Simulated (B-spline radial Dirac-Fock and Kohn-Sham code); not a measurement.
## Fm³¹⁺: L2-M23M23 lines in intermediate coupling

System: the Fm³¹⁺ ion, [Xe] 4f14 5d1.

These are calculated numbers from a radial finite-basis atomic code; the model is relaxed Dirac-Fock hole states (ΔSCF) with Breit and QED corrections and a finite nucleus. The two-hole levels come from diagonalising the Coulomb interaction among the jj configurations; intensities are independent-particle Coulomb rates. Kinetic energies are from the vacuum level. Correlation energy is missing from these numbers. Open outer shells are spectators and are not coupled to the holes.

```csv
kinetic energy (eV),J,leading jj holes (weight),leading LS term (weight)
11996.9,0,M2M2 (1.00),³P0 (0.66)
13388.3,2,M2M3 (1.00),¹D2 (0.67)
13401.7,1,M2M3 (1.00),³P1 (1.00)
14750.4,0,M3M3 (1.00),¹S0 (0.66)
14777.7,2,M3M3 (1.00),³P2 (0.67)
```

The intensity is shared as follows: 13388.3 eV 47.0 %, 11996.9 eV 30.4 %, 13401.7 eV 21.8 %, 14750.4 eV 0.5 %, 14777.7 eV 0.4 %.

The strongest line, by its leading LS label ¹D2, lies at 13388.3 eV. The mean weight of the leading component is 1.00 in jj and 0.73 in LS coupling, so jj labels describe these levels better.
